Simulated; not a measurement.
Question: Excited configurations of the seaborgium ion Sg6+: one electron is placed in a higher orbital outside [Rn] 5f13. The ground configuration is [Rn] 5f14. Method: Dirac Kohn-Sham, PBE, spin-unpolarised, spherical densities, finite nucleus; open shells fill j = l - 1/2 first; Fermi nuclear charge, rms radius 5.97 fm (estimated from 0.836 A^(1/3) + 0.57 fm); computed with a radial shooting solver on a logarithmic mesh with Libxc functionals. Excitation = E - E(ground); binding = E(ion) - E, where the ion is the core of charge +7; n* = 7/sqrt(2 binding) in atomic units. These energies are relativistic, and a one-electron ion of charge +7 with no core already has n* below n in this formula (Dirac formula, point nucleus: 6d3/2 6.000, 6f5/2 6.000, 7s1/2 6.999, 7p1/2 6.999, 7f5/2 7.000). The quantum defect is therefore taken as that value minus n*, so that it holds no relativistic shift of the bare ion.

| outer orbital | excitation (eV) | binding (eV) | n* | quantum defect | eigenvalue (eV) | <r> (bohr) |
|---|---|---|---|---|---|---|
| 6d3/2 | 32.636 | 74.696 | 2.988 | 3.012 | -68.017 | 1.674 |
| 7s1/2 | 39.530 | 67.802 | 3.136 | 3.863 | -62.817 | 2.211 |
| 7p1/2 | 48.861 | 58.471 | 3.377 | 3.622 | -53.971 | 2.427 |
| 7f5/2 | 80.644 | 26.688 | 4.998 | 2.002 | -24.680 | 4.616 |

Estimate the row for 6f5/2.

Answer: excitation (eV) 65.795; binding (eV) 41.537; n* 4.006; quantum defect 1.993; eigenvalue (eV) -37.368; <r> (bohr) 2.631. The Delta-SCF ionisation energy is 107.33 eV (NIST Atomic Spectra Database: 109 eV, theoretical). Self-interaction in the functional shifts the binding energies and quantum defects, so they are the method's values and not measured ones. Spin polarisation and multiplet splitting are left out, so open shells lie too high by an amount that depends on their filling.

Beside tabulated values, note that spin-unpolarised runs miss the spin-polarisation part of the exchange energy of open shells.

Time and hardware: 7 timed runs behind this needed 0.21 to 0.25 s of wall time each (median 0.22 s), on one thread (processor not recorded).
